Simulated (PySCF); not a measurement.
## Assigning NMR signals

Geometry:
```csv
atom,x (Å),y (Å),z (Å)
C1,2.721,0.662,-0.601
O2,1.454,0.365,-1.109
Si3,0.056,0.287,-0.288
N4,-0.014,1.587,0.852
C5,-1.383,-0.140,-1.457
C6,-1.854,-1.238,-0.484
C7,-0.638,-1.325,0.459
H8,2.671,1.479,0.120
H9,3.146,-0.213,-0.106
H10,3.359,0.950,-1.437
H11,0.298,2.497,0.552
H12,-0.830,1.681,1.434
H13,-1.087,-0.551,-2.419
H14,-2.136,0.620,-1.647
H15,-2.087,-2.181,-0.977
H16,-2.739,-0.913,0.061
H17,-0.041,-2.212,0.257
H18,-0.905,-1.349,1.513
```

Calculated, not measured (PySCF): PBE0/pcSseg-1 with gauge-including orbitals, coordinates at the GFN2-xTB level. No relativistic terms, one computed conformer, isolated molecule, rapidly exchanging positions averaged.

References, each an isolated molecule treated in the same way: 13C and 1H vs TMS.

(1) Assign these signals to the numbered atoms. 13C{1H} NMR (computed): δ 51.9 (CH3), 28.3 (CH2), 12.7 (CH2).

(2) Assign these signals to the numbered atoms. 1H NMR (400 MHz, computed): δ 3.91 (s, 3H), 1.82 (m, 2H), 1.71 (m, 1H), 1.40 (m, 2H), 1.27 (m, 1H), 0.52 (br s, 2H).

Results:

(1) 
| δ (ppm) | atoms | environment | reason |
| --- | --- | --- | --- |
| 51.9 | C1 | methyl carbon bonded to O | the inductive effect lowers its shielding |
| 28.3 | C5/C7 | sp3 CH2 bonded to Si | – |
| 12.7 | C6 | sp3 CH2 in a ring | saturated and bonded to C and H only |

(2) 
| δ (ppm) | atoms | environment | reason |
| --- | --- | --- | --- |
| 3.91 | H8/H9/H10 | hydrogen on a methyl carbon bonded to O | its carbon carries O, hence the downfield position |
| 1.82 | H13/H17 | hydrogen on an sp3 CH2 bonded to Si | – |
| 1.71 | H15 | hydrogen on an sp3 CH2 in a ring | – |
| 1.40 | H14/H18 | hydrogen on an sp3 CH2 bonded to Si | – |
| 1.27 | H16 | hydrogen on an sp3 CH2 in a ring | – |
| 0.52 | H11/H12 | hydrogen on a nitrogen bonded to Si | exchangeable; this is the value without hydrogen bonding to other molecules |

H13/H17 and H15 lie closer than the usual error of such a calculation, so a measured spectrum could show them in the other order.

The OH or NH signal is concentration- and solvent-dependent in practice; the value given is the gas-phase one. Shifts are as computed. Against solution values, carbons near 30 ppm lie about +3 ppm off and those near 130 ppm about +5 ppm. Of 1211 compounds with measured shifts, 218 miss one by over three times the rms of a fit or turn the order of signals round; such compounds aren't used in these exercises. Multiplicities follow the n + 1 count of equivalent neighbours, as no J values were calculated; m marks all less simple cases, F and P coupling included.

Time and hardware: the PBE0/pcSseg-1 NMR shielding run behind this (18 atoms in its input) took 51 s (wall time) on one thread of Arm Neoverse N1, with a peak memory of 0.82 GiB. The host was shared with other jobs, which can slow a run.
